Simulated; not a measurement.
Born–Oppenheimer molecular dynamics of BF3 + H2 (6 atoms, charge 0, multiplicity 1). It starts from a relaxed structure.

These are results of an electronic-structure code, RKS PBE0/def2-SVP, not measurements.

* ensemble: NVT, Langevin thermostat
* time step: 0.5 fs
* steps asked: 250
* set temperature: 300 K
* friction: 0.001 /fs
* seed: 699998

Frames 10 fs apart, positions in Å.

Velocities at 5.0 fs (Å/ps):

```
H -16.96 -21.37 15.48
H 11.57 -12.23 0.69
F 2.44 -3.79 1.95
B -1.27 0.00 -2.41
F -0.82 4.02 -3.67
F -1.33 0.70 2.78
```

```xyz
6
Properties=species:S:1:pos:R:3 time_fs=5.0 energy_less_start_eV=0.063 T=172
H -0.236 -0.029 -1.784
H 0.346 -0.569 -1.916
F -0.562 -1.092 1.177
B -0.034 0.108 0.925
F -0.796 1.141 0.580
F 1.250 0.271 1.089
6
Properties=species:S:1:pos:R:3 time_fs=15.0 energy_less_start_eV=0.079 T=170
H -0.326 -0.323 -1.678
H 0.377 -0.590 -1.864
F -0.530 -1.102 1.185
B -0.070 0.101 0.915
F -0.790 1.156 0.548
F 1.229 0.282 1.111
6
Properties=species:S:1:pos:R:3 time_fs=25.0 energy_less_start_eV=0.105 T=155
H -0.350 -0.633 -1.651
H 0.353 -0.606 -1.774
F -0.516 -1.082 1.181
B -0.055 0.119 0.935
F -0.783 1.119 0.528
F 1.203 0.296 1.125
6
Properties=species:S:1:pos:R:3 time_fs=35.0 energy_less_start_eV=0.042 T=217
H -0.375 -0.956 -1.675
H 0.351 -0.632 -1.663
F -0.537 -1.066 1.171
B -0.043 0.113 0.953
F -0.799 1.078 0.505
F 1.237 0.330 1.143
6
Properties=species:S:1:pos:R:3 time_fs=45.0 energy_less_start_eV=0.084 T=158
H -0.291 -1.226 -1.664
H 0.300 -0.706 -1.602
F -0.573 -1.068 1.166
B -0.011 0.115 0.943
F -0.824 1.052 0.488
F 1.273 0.362 1.160
6
Properties=species:S:1:pos:R:3 time_fs=55.0 energy_less_start_eV=0.119 T=124
H -0.143 -1.431 -1.599
H 0.262 -0.852 -1.649
F -0.570 -1.056 1.159
B -0.010 0.105 0.923
F -0.820 1.033 0.483
F 1.265 0.380 1.166
6
Properties=species:S:1:pos:R:3 time_fs=65.0 energy_less_start_eV=0.046 T=226
H -0.015 -1.657 -1.502
H 0.267 -0.988 -1.801
F -0.537 -1.064 1.157
B -0.024 0.106 0.922
F -0.807 1.039 0.478
F 1.219 0.384 1.155
6
Properties=species:S:1:pos:R:3 time_fs=75.0 energy_less_start_eV=0.055 T=207
H 0.177 -1.779 -1.413
H 0.221 -1.211 -1.983
F -0.507 -1.099 1.166
B -0.058 0.113 0.928
F -0.812 1.078 0.455
F 1.209 0.380 1.143
6
Properties=species:S:1:pos:R:3 time_fs=85.0 energy_less_start_eV=0.097 T=136
H 0.369 -1.812 -1.444
H 0.151 -1.520 -2.063
F -0.490 -1.115 1.169
B -0.071 0.114 0.921
F -0.823 1.092 0.434
F 1.212 0.372 1.143
6
Properties=species:S:1:pos:R:3 time_fs=95.0 energy_less_start_eV=0.049 T=208
H 0.532 -1.860 -1.487
H 0.105 -1.817 -2.128
F -0.484 -1.090 1.163
B -0.045 0.123 0.912
F -0.830 1.060 0.430
F 1.199 0.365 1.141
6
Properties=species:S:1:pos:R:3 time_fs=105.0 energy_less_start_eV=0.115 T=124
H 0.656 -1.914 -1.584
H 0.085 -2.077 -2.148
F -0.500 -1.061 1.155
B -0.046 0.108 0.897
F -0.837 1.022 0.429
F 1.219 0.365 1.148
6
Properties=species:S:1:pos:R:3 time_fs=115.0 energy_less_start_eV=0.106 T=122
H 0.710 -2.003 -1.744
H 0.140 -2.253 -2.102
F -0.536 -1.084 1.159
B -0.010 0.113 0.899
F -0.849 1.009 0.411
F 1.242 0.367 1.151
```

Of the whole run (125 fs, mean temperature of the second half 160 K): The mean temperature of the second half is 47 % below the set value. A run of 0.12 ps of so small a system gives no equilibrium averages.

The run took 4.1 min on 1 thread of Arm Neoverse V2, with other jobs on the host, peak memory 0.099 GiB.
